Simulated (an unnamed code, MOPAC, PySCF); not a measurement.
adamantane-like cage (HGe)3(n-butylGe)O6, neutral singlet in the gas phase. 

Z-matrix (Å, degrees):
```
Ge
O 1 1.7853
Ge 2 1.7767 1 117.04
O 3 1.7800 2 105.88 1 55.93
O 3 1.7800 2 105.88 1 -55.90
Ge 5 1.7805 3 116.43 2 55.86
O 6 1.7752 5 105.77 3 -55.75
O 6 1.7803 7 105.87 1 -56.04
Ge 8 1.7803 6 116.34 7 55.67
O 9 1.7750 8 105.86 6 -55.66
H 3 1.5179 2 113.13 1 -179.98
H 6 1.5180 7 113.31 1 179.83
H 9 1.5180 10 113.30 1 -179.82
C 1 1.9159 2 115.22 3 179.99
H 14 1.1011 1 106.68 2 59.11
H 14 1.1023 15 107.18 1 114.51
C 14 1.5282 15 112.24 16 122.81
H 17 1.1024 14 109.06 15 175.87
H 17 1.1039 18 105.92 14 117.52
C 17 1.5268 18 109.13 19 117.66
H 20 1.1029 17 108.20 18 -51.81
H 20 1.1046 21 105.76 17 -116.73
C 20 1.5210 21 109.26 22 -118.04
H 23 1.1003 20 111.24 21 55.39
H 23 1.1013 24 107.06 20 -122.79
H 23 1.1021 24 107.56 25 -115.25
```
Charge 0, spin multiplicity 1.

All levels are single points at this geometry (PBE0-D3(BJ)/def2-SVP); Pople sets use spherical d functions. Orbital energies aren't observables, and empty levels follow the basis.

AM1 in MOPAC gives HOMO (eV) = -10.69.

Problem. Estimate the HOMO (eV) from each of these levels: B3LYP-D3(BJ)/def2-SVP in the unnamed code; CAM-B3LYP-D3(BJ)/def2-SVP in the unnamed code; PBE-D3(BJ)/def2-SVP in the unnamed code; HF/STO-3G in PySCF; PM3 in MOPAC; PM6 in MOPAC; PM7 in MOPAC.

Solution. 
```json
[
 {"level": "B3LYP-D3(BJ)/def2-SVP in the unnamed code", "HOMO (eV)": "-8.30"},
 {"level": "CAM-B3LYP-D3(BJ)/def2-SVP in the unnamed code", "HOMO (eV)": "-9.93"},
 {"level": "PBE-D3(BJ)/def2-SVP in the unnamed code", "HOMO (eV)": "-6.86"},
 {"level": "HF/STO-3G in PySCF", "HOMO (eV)": "-7.86"},
 {"level": "PM3 in MOPAC", "HOMO (eV)": "-9.71"},
 {"level": "PM6 in MOPAC", "HOMO (eV)": "-10.46"},
 {"level": "PM7 in MOPAC", "HOMO (eV)": "-9.13"}
]
```
